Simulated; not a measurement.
Effect of the nuclear size on neutral lawrencium, [Rn] 5f14 7s2 7p1. All-electron calculation, Dirac Kohn-Sham, relativistic LDA (MacDonald-Vosko exchange, VWN5 correlation), spin-unpolarised, spherical densities, finite nucleus; open shells fill j = l - 1/2 first; Fermi nuclear charge, rms radius 5.95 fm. Program: a radial shooting solver on a logarithmic mesh with Libxc functionals. The rms radius is varied about that value; shifts are against it.

| rms radius (fm) | total energy shift (eV) | density at nucleus (e/bohr^3) | 1s1/2 shift (meV) | 2s1/2 shift (meV) | 5p1/2 shift (meV) | 6s1/2 shift (meV) | 6p1/2 shift (meV) | 7s1/2 shift (meV) | 7p1/2 shift (meV) |
|---|---|---|---|---|---|---|---|---|---|
| 4.8761 | -357 | 1.787e+07 | -132000 | -25100 | -48.0 | -90.1 | -1.69 | -6.04 | 1.72 |
| 5.5957 | -119 | 1.613e+07 | -44000 | -8380 | -16.1 | -30.0 | -0.573 | -2.01 | 0.574 |
| 5.9465 | 0 | 1.542e+07 | 0.000 | 0.000 | 0.000 | 0.000 | 0.000 | 0.000 | 0.000 |
| 6.2736 | 113 | 1.482e+07 | 41600 | 7920 | 15.3 | 28.4 | 0.552 | 1.90 | -0.543 |
| 7.2607 | 461 | 1.328e+07 | 171000 | 32400 | 62.9 | 116 | 2.31 | 7.78 | -2.22 |

Slopes of the eigenvalues against <r^2> in GHz/fm^2, as finite differences over the two radii next to the reference (eigenvalue slopes, not the field-shift constants of lines): 1s1/2 2570000, 2s1/2 490000, 5p1/2 942, 6s1/2 1760, 6p1/2 33.8, 7s1/2 118, 7p1/2 -33.6.

Time and hardware: 5 timed runs behind this took 0.26 s of wall time each, on one thread (processor not recorded).
